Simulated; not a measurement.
Rn34+, configuration [Kr] 4d10 4f6. All-electron calculation, scalar-relativistic Kohn-Sham, PBEsol, spin-polarised, spherical densities, finite nucleus; open shells are filled with parallel spins first (spin-orbit coupling, left out, can overturn this in heavy ions); Fermi nuclear charge, rms radius 5.6915 fm. Program: a radial shooting solver on a logarithmic mesh with Libxc functionals.

Normalised radial functions P(r) = r R(r), r in bohr:

```
   r/bohr * 4s down, o 4f down (the largest magnitude, 2.04, reaches the edge; | marks zero, & curves that meet)
 0.002403                             o     *
 0.002731                             o     *
 0.003104                             o     *
 0.003528                             o      *
 0.004009                             o      *
 0.004593                             o      *
 0.005221                             o      *
 0.005934                             o      *
 0.006744                             o      *
 0.007665                             o      *
 0.008711                             o      *
 0.009901                             o     *
  0.01125                             o    *
  0.01279                             o   *
  0.01454                             o *
  0.01652                             o*
  0.01893                            *o
  0.02151                          *  o
  0.02445                       *     o
  0.02779                     *       o
  0.03158                   *         o
   0.0359                  *          o
   0.0408                  *          |o
  0.04637                  *          |o
   0.0527                    *        |o
   0.0599                       *     | o
  0.06862                            *| o
  0.07799                             |  o*
  0.08864                             |    o   *
   0.1007                             |     o      *
   0.1145                             |       o       *
   0.1301                             |         o     *
   0.1479                             |            &
   0.1681                             |       *       o
   0.1911                             *                 o
   0.2172                    *        |                    o
   0.2468           *                 |                      o
   0.2828     *                       |                       o
   0.3214  *                          |                      o
   0.3653   *                         |                     o
   0.4151       *                     |                   o
   0.4718            *                |               o
   0.5363                 *           |            o
   0.6095                      *      |        o
   0.6927                         *   |     o
   0.7873                           * |  o
   0.8948                            *| o
    1.025                             *o
    1.165                             &
    1.324                             &
    1.505                             &
    1.711                             &
    1.944                             &
```

4s down: eigenvalue -2182.0 eV, 3 radial nodes at r = 0.0174, 0.0712, 0.190 bohr, <r> = 0.344 bohr, 90 % of the charge inside 0.490 bohr. 4f down (empty): eigenvalue -1336.6 eV, 0 radial nodes, <r> = 0.351 bohr, 90 % of the charge inside 0.530 bohr.

The calculation behind this took 0.2 s on one thread (processor not recorded).
